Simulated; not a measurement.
Input (PBE0/def2-TZVPD):

Input:
```yaml
crystal:
  periodic: [false, false, false]
  atoms:
    - {symbol: In, position_ang: [-0.09747901, -0.23825886, -0.32622160]}
    - {symbol: F, position_ang: [-1.69854725, -0.63290548, 0.74879106]}
    - {symbol: F, position_ang: [0.63952364, 1.73916664, 0.09023499]}
    - {symbol: F, position_ang: [1.58974269, 0.19092599, 0.93706931]}
basis:
  gaussian:
    orbitals: def2-TZVPD
hamiltonian:
  xc: {name: PBE0}
magnetization: {spin_polarized: true, initial_magnetization: 2}
output: {forces: true}
```

End of the output:

```
WARN dft: RAYON_NUM_THREADS=1 ignored (pool sized by the plan → 1); use --threads N
Functional definition: PBE0
integrals: 0.09 GiB planned
1104 factors; their error is unknown
mean field: 1.05 GiB planned
mean field evaluation 1: about -13314.4684 eV, gradient 3.6e1 eV
mean field evaluation 2: about -13285.9713 eV, gradient 9.8e1 eV
mean field evaluation 4: about -13318.7790 eV, gradient 5.3e0 eV
mean field evaluation 8: about -13318.8601 eV, gradient 1.5e-1 eV
mean field evaluation 16: about -13318.9264 eV, gradient 2.8e-3 eV
mean field -13318.92640855 eV, -489.4615176216 hartree, gradient 4.0e-5 eV, S^2 2.010410; 2 other end points of the search recorded, 0 dependent functions left out
the calculation of the forces begins
reference -13318.92645183 eV, -489.4615192122 hartree; 25, 23 occupied and 151, 153 virtual orbitals, 1104 factors
Total energy: -13318.92645183 eV, -489.4615192122 hartree
Atom 0 at    -0.097479    -0.238259    -0.326222 Å, force    -0.068393     0.126488     0.307997 eV/Å
Atom 1 at    -1.698547    -0.632905     0.748791 Å, force     0.261768     0.064936    -0.175005 eV/Å
Atom 2 at     0.639524     1.739167     0.090235 Å, force     0.008490    -0.267082     0.027237 eV/Å
Atom 3 at     1.589743     0.190926     0.937069 Å, force    -0.201864     0.075658    -0.160230 eV/Å
Dipole moment:     0.123298    -0.284868    -0.659166 e Å
```
